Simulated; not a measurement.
Reactions of `CO[Si](Cl)(Cl)Cl`.

Gas-phase electronic energies from the program, PBE0-D4/def2-TZVP geometries. CCSD(T)/CBS adds triple-zeta CCSD(T) − MP2 to the extrapolated MP2 energy (def2 sets, frozen cores). This one scheme is used for every species. No spin–orbit coupling; open shells (•) take unrestricted orbitals. For Se outer-core shells are correlated without core-valence functions, which leaves a few kJ/mol of doubt a bond. Scalar relativity is left out up to krypton. One conformer a species, not always the lowest.

**Question.** Order these by ΔE at CCSD(T)/CBS, lowest first. (Best estimate.)
A. `CO[Si](Cl)(Cl)Cl` + HCl → silicon tetrachloride + CH₃OH
B. `CO[Si](Cl)(Cl)Cl` + `F[Si]1([SeH])CO1` → `CO[Si](Cl)(Cl)[SeH]` + `F[Si]1(Cl)CO1`
C. `CO[Si](Cl)(Cl)Cl` + `OB(O)[O][Zn][F]` → `OB(O)O[Si](Cl)(Cl)Cl` + `C[O][Zn][F]`
D. `CO[Si](Cl)(Cl)Cl` + `C#[C][Zn][F]` → `C#C[Si](Cl)(Cl)Cl` + `C[O][Zn][F]`
E. `CO[Si](Cl)(Cl)Cl` + H₂ → trichlorosilane + CH₃OH
F. `CO[Si](Cl)(Cl)Cl` → `[CH3]`• + `[O][Si](Cl)(Cl)Cl`•

**Answer.** B (+6.4 kJ/mol), C (+16.9 kJ/mol), A (+24.9 kJ/mol), E (+94.2 kJ/mol), D (+102.4 kJ/mol), F (+443.1 kJ/mol).

Largest T1 diagnostic: 0.017, for `C[O][Zn][F]`.

Wall-clock times of runs on species here: PBE0-D4/def2-TZVP vibrational analysis (12 runs), 0.15 s to 3.6 min each. They ran on 2 to 4 threads of various Arm Neoverse and Intel Xeon processors (where recorded). Some shared hosts; development build.
